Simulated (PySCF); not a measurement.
Species: C₇H₁₀ClFO.
Atom-mapped SMILES: `[CH3:1][C@@H:2]1[CH2:3][CH2:4][C@@:5]([F:6])([C:7](=[O:8])[Cl:9])[CH2:10]1` (hydrogens: H11, H12, H13 on C1; H14 on C2; H15, H16 on C3; H17, H18 on C4; H19, H20 on C10)

Cartesian coordinates in Å at the GFN2-xTB level; atoms count from 1:
```
atom  x, y, z in Å
C1    -2.399    0.488   -0.173
C2    -0.999   -0.090   -0.309
C3    -0.599   -1.019    0.839
C4     0.919   -1.128    0.700
C5     1.375    0.248    0.184
F6     1.985    0.961    1.196
C7     2.315    0.134   -0.997
O8     2.280   -0.712   -1.829
Cl9    3.451    1.460   -1.107
C10    0.094    0.983   -0.272
H11   -2.498    1.033    0.764
H12   -3.138   -0.309   -0.187
H13   -2.612    1.169   -0.993
H14   -0.922   -0.640   -1.252
H15   -0.858   -0.555    1.791
H16   -1.086   -1.990    0.781
H17    1.182   -1.887   -0.037
H18    1.419   -1.357    1.639
H19   -0.136    1.734    0.486
H20    0.224    1.488   -1.228
```

Computed at PBE0/pcSseg-1 (PySCF, non-relativistic), with Q(17O) = −0.0256 b, Q(35Cl) = −0.0817 b: O8, 17O (I = 5/2): χzz = 9.782 MHz, η = 0.450; Cl9, 35Cl (I = 3/2): χzz = -64.43 MHz, η = 0.356.

Task: Where would the pure quadrupole (NQR) lines of 17O at O8 fall for the rigid, isolated species?

Result: From the eigenvalues of H = χ/[4I(2I − 1)] × [3Iz² − I(I + 1) + η(Ix² − Iy²)], steps between neighbouring levels, labelled as for η = 0: ±1/2↔±3/2 1.761 MHz, ±3/2↔±5/2 2.830 MHz (carbonyl oxygen).

Task: Where would the pure quadrupole (NQR) lines of 35Cl at Cl9 fall for the rigid, isolated species?

Result: From ν = (|χ|/2)√(1 + η²/3): ν = 32.89 MHz (chlorine bonded to C). For 37Cl the ratio of quadrupole moments, 0.7881, gives 25.92 MHz.

In a crystal, neighbours and librations shift these lines. GFN2-xTB bond lengths can be off by several hundredths of an ångström, more for odd bonds, and the gradients follow them. These gradients aren't converged with respect to the basis.

One conformer stands for the species.

Time and hardware: the PBE0/pcSseg-1 NMR shielding run behind this (20 atoms in its input) took 47 s on one thread of Arm Neoverse V1, with a peak memory of 1 GiB. The host was shared with other jobs, which can slow a run.
